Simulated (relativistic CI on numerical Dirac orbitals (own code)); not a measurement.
**Og XVII: computed level list**

Method of calculation: Dirac-Coulomb-Breit CI, KLI orbitals optimised for each configuration, model QED, unscaled Slater integrals (own radial code, finite nucleus).

Configurations in the expansion (outside the closed core [Xe] 4f14 5d10): 5f14 6s2 6p6 6d2, 5f14 6s2 6p6 6d 7s, 5f14 6s2 6p6 6d 6f, 5f14 6s2 6p6 7s2, 5f14 6s2 6p5 6d3, 5f14 6s2 6p6 5g2, 5f14 6s2 6p6 6f2, 5f14 6s2 6p6 6d 5g, 5f14 6s2 6p6 6d 7p, 5f14 6s2 6p6 5g 7s, 5f14 6s2 6p6 7s 7p, 5f14 6s2 6p6 6f 7s, 5f14 6s2 6p6 6d 6g, 5f14 6s2 6p5 6d2 6f, 5f14 6s2 6p6 5g 7p, 5f14 6s2 6p6 7p2, 5f14 6s2 6p6 5g 6f, 5f14 6s2 6p6 6f 7p, 5f14 6s2 6p6 6d 7d, 5f14 6s 6p6 6d3, 5f14 6s2 6p6 6d 8s, 5f13 6s2 6p6 6d2 5g, 5f14 6s2 6p6 6g2, 5f14 6s2 6p5 6d2 7s, 5f14 6s2 6p6 6g 7s, 5f13 6s2 6p6 6d3, 5f14 6s2 6p5 6d2 6g, 5f14 6s2 6p6 6d 8p, 5f14 6s2 6p6 6d 7f. Double excitations out of closed p, d and f shells are left out; levels of such configurations are missing from the list, as are those of other unlisted configurations, and high levels can miss mixing partners. These lack a partner that the ground configuration has and come out too high: 5f14 6s2 6p5 6d2 6f, 5f13 6s2 6p6 6d2 5g, 5f14 6s2 6p5 6d2 7s, 5f14 6s2 6p5 6d2 6g.

The lowest level is 5f14 6s2 6p6 6d2 3F_2, with 74 % of that term; Hund's rules for 5f14 6s2 6p6 6d2 give 3F with J = 2, in agreement.

| No. | Configuration | Term | J | E (cm⁻¹) | % | Next component (%) | jj configuration (%) |
| --- | --- | --- | --- | --- | --- | --- | --- |
| 1 | 5f14 6s2 6p6 6d2 | 3F | 2 | 0 | 74 | 22 1D | 6d3/2^2 (99) |
| 2 | 5f14 6s2 6p6 6d2 | 3P | 0 | 28259 | 72 | 27 1S | 6d3/2^2 (97) |
| 3 | 5f14 6s2 6p6 6d2 | 3F | 3 | 71921 | 99 | 1 5f14 6s2 6p5 6d2 6f 3F | 6d3/2 6d5/2 (99) |
| 4 | 5f14 6s2 6p6 6d2 | 3P | 2 | 84756 | 48 | 31 1D | 6d3/2 6d5/2 (98) |
| 5 | 5f14 6s2 6p6 6d2 | 1G | 4 | 89220 | 67 | 32 3F | 6d3/2 6d5/2 (97) |
| 6 | 5f14 6s2 6p6 6d2 | 3P | 1 | 89648 | 99 | 1 5f14 6s2 6p5 6d2 6f 3P | 6d3/2 6d5/2 (99) |
| 7 | 5f14 6s2 6p6 6d2 | 3F | 4 | 154568 | 67 | 32 1G | 6d5/2^2 (97) |
| 8 | 5f14 6s2 6p6 6d2 | 3P | 2 | 163803 | 48 | 46 1D | 6d5/2^2 (99) |
| 9 | 5f14 6s2 6p6 6d2 | 1S | 0 | 196911 | 72 | 27 3P | 6d5/2^2 (98) |
| 10 | 5f14 6s2 6p6 6d 7s | 3D | 1 | 337761 | 100 |  | 6d3/2 7s (100) |
| 11 | 5f14 6s2 6p6 6d 7s | 3D | 2 | 342963 | 69 | 30 1D | 6d3/2 7s (98) |
| 12 | 5f14 6s2 6p6 6d 7s | 3D | 3 | 414141 | 100 |  | 6d5/2 7s (100) |
| 13 | 5f14 6s2 6p6 6d 7s | 1D | 2 | 425958 | 69 | 31 3D | 6d5/2 7s (98) |
| 14 | 5f14 6s2 6p6 6d 7p | 3F° | 2 | 499211 | 72 | 20 1D° | 6d3/2 7p1/2 (98) |
| 15 | 5f14 6s2 6p6 6d 7p | 3D° | 1 | 508539 | 50 | 29 1P° | 6d3/2 7p1/2 (94) |
| 16 | 6p5 6d3(2D) | 3D° | 2 | 535580 | 26 | 22 5F° | 6p3/2^3 6d3/2^3 (93) |
| 17 | 6p5 6d3(4F) | 5D° | 1 | 541851 | 32 | 20 5F° | 6p3/2^3 6d3/2^3 (86) |
| 18 | 6p5 6d3(4F) | 5D° | 0 | 547171 | 58 | 37 3P° | 6p3/2^3 6d3/2^3 (93) |
| 19 | 6p5 6d3(2D) | 3F° | 3 | 554248 | 24 | 17 3G° | 6p3/2^3 6d3/2^3 (94) |
| 20 | 5f14 6s2 6p6 6d 7p | 3P° | 2 | 580499 | 42 | 35 3D° | 6d5/2 7p1/2 (93) |
| 21 | 5f14 6s2 6p6 6d 7p | 3F° | 3 | 583375 | 43 | 28 1F° | 6d5/2 7p1/2 (92) |
| 22 | 6p5 6d3(4F) | 5F° | 3 | 593729 | 35 | 27 5D° | 6p3/2^3 6d3/2^2 6d5/2 (93) |
| 23 | 6p5 6d3(4P) | 5S° | 2 | 601322 | 31 | 20 3P° | 6p3/2^3 6d3/2^2 6d5/2 (91) |
| 24 | 6p5 6d3(4F) | 5G° | 4 | 603518 | 30 | 29 5F° | 6p3/2^3 6d3/2^2 6d5/2 (94) |
| 25 | 6p5 6d3(2G) | 3F° | 2 | 609181 | 40 | 35 5D° | 6p3/2^3 6d3/2^2 6d5/2 (91) |
| 26 | 6p5 6d3(4F) | 5D° | 1 | 612367 | 39 | 37 3D° | 6p3/2^3 6d3/2^2 6d5/2 (95) |
| 27 | 6p5 6d3(2F) | 3G° | 5 | 616188 | 29 | 28 3H° | 6p3/2^3 6d3/2^2 6d5/2 (92) |
| 28 | 6p5 6d3(2H) | 3G° | 3 | 616570 | 44 | 27 3F° | 6p3/2^3 6d3/2^2 6d5/2 (90) |
| 29 | 6p5 6d3(2G) | 3F° | 4 | 616778 | 30 | 18 1G° | 6p3/2^3 6d3/2^2 6d5/2 (94) |
| 30 | 6p5 6d3(4P) | 3P° | 0 | 617574 | 44 | 30 5D° | 6p3/2^3 6d3/2^2 6d5/2 (89) |
| 31 | 6p5 6d3(2G) | 3H° | 6 | 621769 | 45 | 22 3I° | 6p3/2^3 6d3/2^2 6d5/2 (97) |
| 32 | 6p5 6d3(4F) | 3G° | 4 | 629557 | 32 | 18 3F° | 6p3/2^3 6d3/2^2 6d5/2 (95) |
| 33 | 6p5 6d3(2P) | 3S° | 1 | 629672 | 34 | 26 3P° | 6p3/2^3 6d3/2^2 6d5/2 (94) |
| 34 | 6p5 6d3(4P) | 3D° | 2 | 631170 | 31 | 25 1D° | 6p3/2^3 6d3/2^2 6d5/2 (94) |
| 35 | 6p5 6d3(4F) | 3G° | 3 | 632017 | 25 | 20 5D° | 6p3/2^3 6d3/2^2 6d5/2 (92) |
| 36 | 6p5 6d3(2H) | 3G° | 3 | 638769 | 47 | 26 5f14 6s2 6p6 6d 6f 3G° | 6p3/2^3 6d3/2^2 6d5/2 (59) |
| 37 | 6p5 6d3(2G) | 3G° | 5 | 645224 | 33 | 29 1H° | 6p3/2^3 6d3/2^2 6d5/2 (95) |
| 38 | 6p5 6d3(4F) | 3F° | 2 | 651778 | 27 | 26 5f14 6s2 6p6 6d 6f 3F° | 6p3/2^3 6d3/2^2 6d5/2 (50) |
| 39 | 6p5 6d3(4P) | 5D° | 4 | 652186 | 33 | 26 3F° | 6p3/2^3 6d3/2^2 6d5/2 (86) |
| 40 | 6p5 6d3(2D) | 3P° | 2 | 658270 | 35 | 18 3D° | 6p3/2^3 6d3/2^2 6d5/2 (91) |
| 41 | 5f14 6s2 6p6 6d 5g | 1H | 5 | 658580 | 43 | 33 3I | 6d3/2 5g7/2 (58) |
| 42 | 5f14 6s2 6p6 6d 5g | 3G | 3 | 659199 | 59 | 28 1F | 6d3/2 5g7/2 (98) |
| 43 | 5f14 6s2 6p6 6d 5g | 3H | 4 | 660445 | 70 | 21 3G | 6d3/2 5g7/2 (83) |
| 44 | 5f14 6s2 6p6 6d 5g | 3I | 5 | 663432 | 51 | 35 3H | 6d3/2 5g9/2 (58) |
| 45 | 5f14 6s2 6p6 6d 5g | 3F | 4 | 669486 | 41 | 28 3G | 6d3/2 5g9/2 (83) |

Energies count from the lowest computed level; ° marks odd parity. Percentages are summed over parent terms; the parents shown are those of the largest component, closed shells are left out there. Filled j subshells are mostly left out of the jj labels.

The mean weight of the leading LS term, summed over parents, in these 45 levels is 50 %, and that of the leading jj configuration (from the same eigenvectors) 91 %, so jj coupling describes them better and the LS labels are nominal.

At this charge energies of transitions that change n are usually good to better than 1 %, and those within a shell (Δn = 0) to a few per cent. Terms inside the open d or f shell come out 10 to 20 % too wide with unscaled integrals.

LS names give the leading component of a level, which can be under half, so a name can repeat, a term be missing and a line seem to break the LS rules.

Run time: the calculation behind this took 4.5 s (wall time) on one thread of Intel Xeon 6975P-C (Granite Rapids). The host was shared with other jobs, which can slow a run.
